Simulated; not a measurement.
Consider the ligand exchange at the Si–C bond: `N[SiH2]C(N)[SiH3]` + `[SiH3]S` → `N[SiH2]S[SiH3]` + `NC[SiH3]`.

Isolated molecules relaxed with PBE0-D4/def2-TZVP; ΔE leaves out vibrations. CCSD(T)/CBS is the MP2 limit (def2-TZVPP, def2-QZVPP) plus CCSD(T) − MP2 in def2-TZVPP, frozen cores. Functionals use def2-TZVPP. One conformer a species, not always the lowest.

```json
{"species": "`N[SiH2]C(N)[SiH3]`", "ωB97M-V energy (Eh)": "-732.58884"}
{"species": "`[SiH3]S`", "ωB97M-V energy (Eh)": "-690.07088"}
{"species": "`N[SiH2]S[SiH3]`", "ωB97M-V energy (Eh)": "-1036.17486"}
{"species": "`NC[SiH3]`", "ωB97M-V energy (Eh)": "-386.51261"}
```

Work out ΔE.

ΔE = (-1036.17486) + (-386.51261) − (-732.58884) − (-690.07088) = -0.02775 Eh = -0.76 eV. CCSD(T)/CBS gives -0.78 eV.

Largest T1 diagnostic among the species: 0.011.

From PBE to PBE0 (25 % exact exchange), in def2-TZVPP and without D4, ΔE moves by −0.03 eV. In def2-TZVPP, CCSD(T) changes the Hartree–Fock value by +0.12 eV (the triples alone add +0.01 eV) and MP2 changes it by +0.07 eV.

Wall times of runs on species here: PBE0-D4/def2-TZVP vibrational analysis (2 runs), 28 to 81 s each. They ran on 2 threads of Arm Neoverse V2 (where recorded). Some shared hosts; development build.
